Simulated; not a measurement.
Reactions of C3H7B, SMILES `B1CCC1`.

Program: an electronic-structure code. Geometries: PBE0-D4/def2-TZVP. ΔE: electronic, gas phase. CCSD(T)/CBS is the MP2 limit (def2-TZVPP, def2-QZVPP) plus CCSD(T) − MP2 in def2-TZVPP, frozen cores. This one scheme is used for every species, atoms too. No spin–orbit coupling; open shells (•) take unrestricted orbitals. Spin–orbit coupling would lower the free atoms: a little for B, C. One conformer a species, not always the lowest.

(1) Order these by ΔE at CCSD(T)/CBS, lowest first. (An estimate is asked.)
A. `B1CCC1` → `BC(=C)C`
B. `B1CCC1` → B• + 3 C• + 7 H•
C. `B1CCC1` + `F[SiH2][SiH2]S` → `FB1CCC1` + `[SiH3][SiH2]S`
D. `B1CCC1` → `BC1CC1`
E. `B1CCC1` → `CC1BC1`

Largest T1 diagnostic: 0.014, for B•.

## Answers

(1) C (-31.2 kJ/mol), A (-4.0 kJ/mol), D (+19.2 kJ/mol), E (+57.2 kJ/mol), B (+4316.2 kJ/mol).

Wall-clock times of runs on species here: PBE0-D4/def2-TZVP vibrational analysis (6 runs), 1.8 to 4 min each. They ran on 2 threads of various Arm Neoverse processors. Shared hosts; development build.
